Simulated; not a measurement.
Q: A nucleus of charge 86.2 with 85 electrons, configuration [Hg] 6p5. Method: Dirac Kohn-Sham, PBE, spin-unpolarised, spherical densities, point nucleus; open shells fill j = l - 1/2 first; computed with a radial shooting solver on a logarithmic mesh with Libxc functionals. Some entries of the table are withheld. Estimate them.

| orbital | occ. | eigenvalue (eV) | <r^2> (bohr^2) |
|---|---|---|---|
| 1s1/2 | 2 | -99012.63 | 0.0003129 |
| 2s1/2 | 2 | -18036.35 | 0.004661 |
| 2p1/2 | 2 | -17350.15 | 0.003254 |
| 2p3/2 | 4 | -14567.34 | 0.004429 |
| 3s1/2 | 2 | -4435.384 | 0.03016 |
| 3p1/2 | 2 | -4125.183 | (1) |
| 3p3/2 | 4 | -3495.334 | (2) |
| 3d3/2 | 4 | -2994.326 | (3) |
| 3d5/2 | 6 | -2862.649 | (4) |
| 4s1/2 | 2 | -1068.205 | 0.1425 |
| 4p1/2 | 2 | -931.5602 | 0.1435 |
| 4p3/2 | 4 | -773.0432 | 0.1730 |
| 4d3/2 | 4 | -552.6570 | 0.1763 |
| 4d5/2 | 6 | -523.1468 | 0.1861 |
| 4f5/2 | 6 | -235.4114 | 0.1917 |
| 4f7/2 | 8 | -228.2583 | 0.1971 |
| 5s1/2 | 2 | -215.0384 | 0.6559 |
| 5p1/2 | 2 | -165.4668 | 0.7323 |
| 5p3/2 | 4 | -132.1758 | 0.8921 |
| 5d3/2 | 4 | -61.2004 | 1.257 |
| 5d5/2 | 6 | -56.6703 | 1.341 |
| 6s1/2 | 2 | -32.9034 | 3.716 |
| 6p1/2 | 2 | -20.8852 | (5) |
| 6p3/2 | 3 | -16.7394 | (6) |

A: 
(1) 3p1/2 <r^2> (bohr^2): 0.02728
(2) 3p3/2 <r^2> (bohr^2): 0.03352
(3) 3d3/2 <r^2> (bohr^2): 0.02538
(4) 3d5/2 <r^2> (bohr^2): 0.02706
(5) 6p1/2 <r^2> (bohr^2): 5.065
(6) 6p3/2 <r^2> (bohr^2): 6.476

The run behind this took 0.15 s on one thread (processor not recorded).
